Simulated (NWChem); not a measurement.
```json
[
 {"": "A", "SMILES": "F[SeH]", "formula": "HSeF", "geometry optimised at": "B3LYP/6-31G* (spherical d)"},
 {"": "B", "SMILES": "N[Si]Cl", "formula": "SiNH2Cl, singlet", "geometry optimised at": "PBE0/def2-SVP"},
 {"": "C", "SMILES": "[F][Be][O][SiH3]", "formula": "BeSiH3OF", "geometry optimised at": "PBE-D3(BJ)/def2-SVP"},
 {"": "D", "SMILES": "[OH2]->[CuH]", "formula": "CuH3O", "geometry optimised at": "PBE0/def2-SVP"}
]
```

### Question
Rank by dipole moment, lowest first, as NWChem gives it at B3LYP/aug-pcseg-1. Flexible species stand in one conformer each, which need not be the lowest.

### Answer
C (1.29 D), A (1.91 D), B (2.71 D), D (5.81 D)
